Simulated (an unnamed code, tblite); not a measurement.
Cost and result up the ladder for cis-[Fe(NCS)2(en)2]+ (C₆H₁₆FeN₆S₂⁺) (31 atoms). The state is a sextet with charge 1. Geometry: r2SCAN-D4/def2-SVP.

```xyz
31

Fe   -0.340   -0.201   -0.469
N     0.029   -0.009   -2.341
C     0.244    0.044   -3.525
S     0.535    0.125   -5.081
N    -2.000   -1.157   -0.382
C    -3.067   -1.716   -0.381
S    -4.468   -2.456   -0.369
N     1.442    1.214   -0.175
C     0.968    2.564   -0.544
C    -0.366    2.829    0.132
N    -1.312    1.768   -0.255
H     1.892    1.245    0.744
H     2.165    0.915   -0.834
H     1.694    3.353   -0.284
H     0.840    2.583   -1.638
H    -0.249    2.800    1.229
H    -0.731    3.838   -0.125
H    -1.658    1.925   -1.207
H    -2.142    1.762    0.342
N     0.933   -1.992   -0.268
C     1.280   -2.287    1.133
C     0.095   -1.935    2.015
N    -0.266   -0.517    1.802
H     0.317   -2.719   -0.646
H     1.758   -1.989   -0.872
H     1.570   -3.341    1.285
H     2.154   -1.671    1.406
H    -0.777   -2.545    1.727
H     0.321   -2.160    3.071
H     0.351    0.083    2.357
H    -1.212   -0.350    2.151
```

The unnamed code on 2 threads of AMD EPYC 7R13 on a shared host and a share (18 GiB) of an NVIDIA H100 80GB HBM3; xTB runs through tblite. Times are rough, summed over both states, and most runs start from the orbitals of an earlier one. No level here is sound enough to serve as a yardstick. The other state is a quartet at its own geometry.

The xTB rows come from tblite. Correlated methods freeze 27 core orbitals; core or outer-core shells of Fe are correlated, in sets that lack core-valence functions. The rows differ in basis, and correlated rows in double-zeta sets carry the largest basis error. Single mean-field runs in def2-TZVP are fitted with def2-universal-jkfit. The order of the spin states hangs on the level: the doublet lies 0.27 eV below the sextet at PBE-D4/def2-TZVP, but 0.32 eV above it at r2SCAN-D4/def2-TZVP. The name describes the sextet; other states may take another shape.

Run but left out: HF/def2-SVP, BHLYP-D4/def2-TZVP, MP2/def2-SVP (quartet: ⟨S²⟩ 4.38 to 4.93, where a pure state has 3.75).

Correlated methods converge slowly with the basis, most of all in double-zeta sets.

xTB has no spin-polarisation term.

```
                            level  functions  wall time  quartet − sextet (eV)                                  remarks
                         GFN2-xTB         91          –                  -1.59                                        –
                         GFN1-xTB        107          –                  -1.23                                        –
              revPBE-D4/def2-TZVP        587       30 s                   0.21                                        –
                 PBE-D4/def2-TZVP        587       30 s                   0.20                                        –
                 RPA@PBE/def2-SVP        315       30 s                   0.64                                        –
                PBE0-D4/def2-TZVP        587       33 s                   0.61  spin-contaminated (⟨S²⟩ 4.00) (quartet)
r2SCAN-D4/def2-TZVP (with forces)        587       33 s                   0.59  spin-contaminated (⟨S²⟩ 3.92) (quartet)
   B97M-V/def2-TZVP (with forces)        587       45 s                   0.58  spin-contaminated (⟨S²⟩ 3.93) (quartet)
```
